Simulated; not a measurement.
Saddle point of CH₆FNOSi, closed shell (CH₅NOSi ([NH][C]([OH])[SiH3]) + HF → CH₅NOSi ([NH2][C]([O])[SiH3]) + HF; bonds formed: H1–F7, N5–H6; bonds broken: H1–O2, H6–F7), PBE0-D4/def2-TZVP structure:

H1  (-0.784, -0.934, -1.635)
O2  (-0.395, -1.223, -0.697)
C3  (-0.055, -0.122, -0.102)
Si4  (0.696, -0.309, 1.640)
N5  (-0.240, 1.005, -0.713)
H6  (-0.727, 0.777, -1.791)
F7  (-1.146, -0.009, -2.618)
H8  (1.930, -1.118, 1.525)
H9  (-0.303, -0.979, 2.503)
H10  (0.999, 1.056, 2.137)
H11  (0.027, 1.857, -0.247)
(Å)

Energies are electronic, without zero-point energy. Barriers and step energies count from the start structure reached by relaxing down the imaginary mode; all methods use the PBE0-D4 structures, on which another method's saddle can fall below an end. Basis: def2-TZVPP, with def2-QZVPP for the basis limit; cores frozen in the correlated methods. B3LYP uses VWN-RPA correlation. Extrapolation: Hartree–Fock as exp(−7.88 √X), correlation as X^−2.97.

```
      method  barrier (eV)  step energy (eV)
       SPW92        -0.129            -0.325
      PBE-D4         0.047            -0.401
     BLYP-D4         0.107            -0.424
   r2SCAN-D4         0.079            -0.416
      B97M-V         0.221            -0.438
     PBE0-D4             ?            -0.413
    B3LYP-D4         0.156            -0.432
  r2SCAN0-D4         0.145            -0.421
    BHLYP-D4             ?            -0.450
CAM-B3LYP-D4         0.138            -0.422
     wB97X-V         0.170            -0.424
     wB97M-V             ?            -0.401
      B2PLYP         0.179            -0.429
    PBE-QIDH         0.179            -0.414
  RPA on PBE         0.216            -0.375
          HF         0.461            -0.523
         MP2         0.204            -0.390
        CCSD         0.282            -0.390
     CCSD(T)         0.236            -0.373
```

Question: Fill in the withheld barriers. (To be estimated.)

Answer: Computed: wB97M-V 0.196; BHLYP-D4 0.244; PBE0-D4 0.126 eV. Each is the energy of the saddle less that of the start structure, by the same method.

For comparison, the barrier by CCSD(T) at an estimated basis limit (MP2 extrapolated from triple and quadruple zeta, plus CCSD(T) − MP2 in triple zeta) is 0.222 eV.

The T1 diagnostic stays at or below 0.016.

Labels in which every atom is bracketed show which atoms are joined, not bond orders.

For scale, one of the runs: CCSD(T)/def2-TZVPP, 250 basis functions, launched by `dft run in.yaml --threads 8 --pin off --events-out ev --progress --plain --max-ram 19148MiB`. The run took 110 s on 8 CPU threads of an Arm Neoverse V1 (shared host), with 5.6 GiB of host memory at its peak.
